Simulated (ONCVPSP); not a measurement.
Before and after: ONCV potential for No

```
Element                 : No
Generator               : ONCVPSP 4.0.1
Type                    : optimised norm-conserving Vanderbilt (ONCV)
Functional              : PBE
Relativity              : scalar-relativistic
Frozen core             : [Xe] 4f14 5d10
Valence charge          : 24
Reference configuration : 5f14 6s2 6p6 7s1 (charge +1)
Partial waves           : 6s+7s: rc 2.25 bohr, ncon 3, nbas 6, qcut 5.8 1/bohr, 2 projectors; 6p: rc 1.65 bohr, ncon 4, nbas 7, qcut 4.3 1/bohr, 1 projector; d scattering state at 0.02 Ha: rc 2.15 bohr, ncon 5, nbas 8, qcut 4.9 1/bohr, 1 projector; 5f: rc 1.25 bohr, ncon 4, nbas 9, qcut 15.7 1/bohr, 1 projector
Local potential         : polynomial inside 0.90 bohr (lpopt 5, dvloc0 -1 Ha)
Core correction         : polynomial model core, fcfact 0.75
```

In the d channel the program set the typed energies aside and used 0.050 Ha.

All-electron outer shells of the reference configuration (PBE, scalar-relativistic, ld1.x):

| shell | level (eV) | outermost node (bohr) | outermost maximum (bohr) |
| --- | --- | --- | --- |
| 6s | -71.07 | 0.64 | 1.09 |
| 6p | -32.65 | 0.73 | 1.35 |
| 5f | -12.80 | 0.36 | 0.79 |
| 7s | -9.79 | 1.44 | 2.93 |

Change: all radii but the core radius scaled by about 1.13 (s 2.54, p 1.86, d 2.42, f 1.42 bohr); local potential polynomial inside 1.02 bohr (lpopt 5, dvloc0 -1 Ha).

Cutoffs: the cutoffs (Ha) at which the residual kinetic energy of the hardest occupied pseudo-wave falls to 1 and 0.1 mHa per electron; they do not see the model core or the augmentation charge, which bear on the density cutoff. Errors are all-electron minus pseudo energies relative to the spin-unpolarised reference configuration.

Problem. What does the change do?

Solution. The potential gets softer (84 Ha and 96 Ha → 76 Ha and 87 Ha); both files keep a bound ghost (d, p, s); of the 4 tests that both files solve, the error grows in 0 and shrinks in 2 by more than 15 % and 0.3 meV (median size 25.3 → 17.2 meV). A larger radius leaves more room for a smooth pseudo-wave, so fewer plane waves are needed.

```csv
quantity,base,changed
"cutoff, loose",84 Ha,76 Ha
"cutoff, tight",96 Ha,87 Ha
loose cutoff by channel,"s 10.0 Ha, p 47 Ha, f 84 Ha","s 7.3 Ha, p 29 Ha, f 76 Ha"
bound ghosts,"s, p, d","s, p, d"
GHOST(+) flags under 300 eV,none,none
"error for 5f14 6s2 6p6 7s2, meV [ΔE -6.88 eV]",+5.3,+5.3
"error for 5f14 6s2 6p6 7s0, meV [ΔE 12.94 eV]",-9.3,-9.7
"error for 5f13 6s2 6p6 7s0, meV [ΔE 41.65 eV]",+41,+32
"error for 5f13 6s2 6p6 6d1 7s2, meV [ΔE 0.81 eV]",+66,+25
"rms error of d²Exc/dni dnj with the model core, mHa",1.71,2.00
```

 A true bound ghost makes a file unfit for plane-wave use even where its test errors are small: the radial tests pick states by their node count and pass the ghost by.

Of two timed runs behind this, the shorter took 5.5 s of wall time and the longer 5.6 s, on one thread (processor not recorded).
